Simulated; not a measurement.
Reactions of `Br[SiH2]Br`.

Gas-phase electronic energies from the program, PBE0-D4/def2-TZVP geometries. CBS: MP2 limit from def2 TZ/QZ plus the TZ coupled-cluster correction, frozen cores. This one scheme is used for every species. DFT in def2-TZVPP. B3LYP here is the variant with VWN-RPA as its local correlation; programs differ in this. For Br, Ge outer-core shells are correlated without core-valence functions, which leaves a few kJ/mol of doubt a bond. Scalar relativity is left out up to krypton. One conformer a species, not always the lowest.

```csv
reaction,CCSD(T)/CBS(def2) (kcal/mol)
`Br[SiH2]Br` + `C#C[O][GeH2][CH3]` → `C#CO[SiH2]Br` + `[CH3][GeH2][Br]`,?
`Br[SiH2]Br` + ethylene → `C=C[SiH2]Br` + HBr,20.6
`Br[SiH2]Br` + `OCF` → `FCO[SiH2]Br` + HBr,-0.5
`Br[SiH2]Br` + ethane → `CC[SiH2]Br` + HBr,?
`Br[SiH2]Br` + `C#C/C=C\[SiH3]` → `[SiH3][SiH](Br)Br` + `C#CC=C`,-1.7
`Br[SiH2]Br` + `C=N` → `C=N[SiH2]Br` + HBr,12.8
```

Q: Fill in the missing values. (An estimate is asked.)

A: Computed: `Br[SiH2]Br` + `C#C[O][GeH2][CH3]` → `C#CO[SiH2]Br` + `[CH3][GeH2][Br]`: -8.8 kcal/mol; `Br[SiH2]Br` + ethane → `CC[SiH2]Br` + HBr: +22.4 kcal/mol.

Largest T1 diagnostic: 0.012, for `C#C/C=C\[SiH3]`.

Wall times of runs on species here (2 to 11 atoms): PBE0-D4/def2-TZVPP single point (16 runs), 0.5 to 5 s each; CCSD(T)/def2-TZVPP single point (16 runs), 0.89 s to 4 min each. They ran on 2 to 4 threads of various AMD EPYC, Arm Neoverse and Intel Xeon processors (where recorded). Some hosts were shared, so the times are rough. The program was a development build.
